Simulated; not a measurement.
The gradient vanishes at this geometry of H6O3Si3 (point group C1).

```xyz
12

O      0.8048    -0.3603    -1.1959
O      1.7675     1.7365     0.3876
O      3.0267    -0.5253     0.4682
Si    -0.3010    -1.0053    -0.0288
Si     1.5664     0.1275     0.1909
Si    -2.4629    -0.1162    -0.1537
H      1.0265     2.3045     0.1688
H      3.7281     0.0855     0.7052
H     -0.3483    -2.4946    -0.0450
H     -3.2432    -0.5797     1.0260
H     -2.3974     1.3705    -0.1296
H     -3.1672    -0.5431    -1.3935
```
Charge 0, spin multiplicity 1.

Is this stationary point a minimum or a saddle point for PBE0/def2-TZVP, restricted? Give the evidence from the Hessian.

Minimum. Vibrational wavenumbers (cm⁻¹): 69, 75, 95, 147, 197, 265 (the lowest ones). Another start of this set ends 31.4 kcal/mol lower at this level (O[SiH2][SiH]1O[SiH2]O1; C1).
